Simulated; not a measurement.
Results of a calculation; reference values are marked as such.
Species: the thorium ion Th34+. Configuration: [Kr] 4d10 4f10 (the NIST ground configuration). Level of theory: scalar-relativistic Kohn-Sham, SCAN, spin-polarised, spherical densities, finite nucleus; open shells are filled with parallel spins first (spin-orbit coupling, left out, can overturn this in heavy ions); meta-GGA in the generalised Kohn-Sham scheme; Fermi nuclear charge, rms radius 5.7848 fm (a radial shooting solver on a logarithmic mesh with Libxc functionals).

Normalised radial functions P(r) = r R(r), r in bohr:

r	4p up	4p down	4d up
0.00186	0.0279	0.0278	0.0003
0.002097	0.0338	0.0337	0.0004
0.002384	0.0414	0.0413	0.0005
0.002688	0.0500	0.0499	0.0007
0.00303	0.0604	0.0602	0.0010
0.003417	0.0728	0.0727	0.0014
0.003852	0.0877	0.0875	0.0019
0.004343	0.1054	0.1052	0.0027
0.004897	0.1264	0.1261	0.0036
0.005521	0.1513	0.1509	0.0050
0.006275	0.1825	0.1820	0.0070
0.007075	0.2168	0.2163	0.0095
0.007978	0.2564	0.2558	0.0130
0.008995	0.3018	0.3010	0.0176
0.01014	0.3530	0.3521	0.0239
0.01143	0.4101	0.4091	0.0324
0.01289	0.4725	0.4713	0.0436
0.01454	0.5392	0.5379	0.0584
0.01652	0.6132	0.6117	0.0794
0.01863	0.6822	0.6804	0.1052
0.021	0.7466	0.7447	0.1384
0.02368	0.8014	0.7994	0.1805
0.0267	0.8399	0.8378	0.2334
0.0301	0.8543	0.8521	0.2986
0.03394	0.8359	0.8337	0.3772
0.03827	0.7759	0.7737	0.4700
0.04349	0.6572	0.6553	0.5838
0.04904	0.4893	0.4878	0.7020
0.05529	0.2665	0.2655	0.8262
0.06234	-0.0050	-0.0054	0.9489
0.07029	-0.3091	-0.3088	1.0581
0.07925	-0.6193	-0.6182	1.1385
0.08936	-0.9009	-0.8989	1.1723
0.1007	-1.1122	-1.1095	1.1403
0.1145	-1.2106	-1.2072	1.0143
0.1291	-1.1453	-1.1415	0.7976
0.1456	-0.9078	-0.9040	0.4828
0.1641	-0.5041	-0.5012	0.0812
0.1851	0.0303	0.0322	-0.3812
0.2086	0.6247	0.6254	-0.8575
0.2352	1.1959	1.1958	-1.2967
0.2652	1.6592	1.6567	-1.6467
0.3015	1.9539	1.9514	-1.8698
0.3399	2.0078	2.0062	-1.9125
0.3832	1.8605	1.8603	-1.7986
0.4321	1.5639	1.5656	-1.5588
0.4872	1.1922	1.1956	-1.2430
0.5493	0.8218	0.8255	-0.9083
0.6193	0.5086	0.5119	-0.6034
0.6983	0.2795	0.2820	-0.3608
0.7936	0.1278	0.1293	-0.1833
0.8948	0.0528	0.0536	-0.0849
1.009	0.0186	0.0189	-0.0340
1.138	0.0054	0.0056	-0.0115

4p up: eigenvalue -2045.3 eV, 2 radial nodes at r = 0.0622, 0.184 bohr, <r> = 0.345 bohr, 90 % of the charge inside 0.495 bohr. 4p down: eigenvalue -2036.1 eV, 2 radial nodes at r = 0.0622, 0.184 bohr, <r> = 0.345 bohr, 90 % of the charge inside 0.496 bohr. 4d up: eigenvalue -1719.5 eV, 1 radial node at r = 0.168 bohr, <r> = 0.352 bohr, 90 % of the charge inside 0.516 bohr.

The calculation behind this took 0.26 s on one thread (processor not recorded).
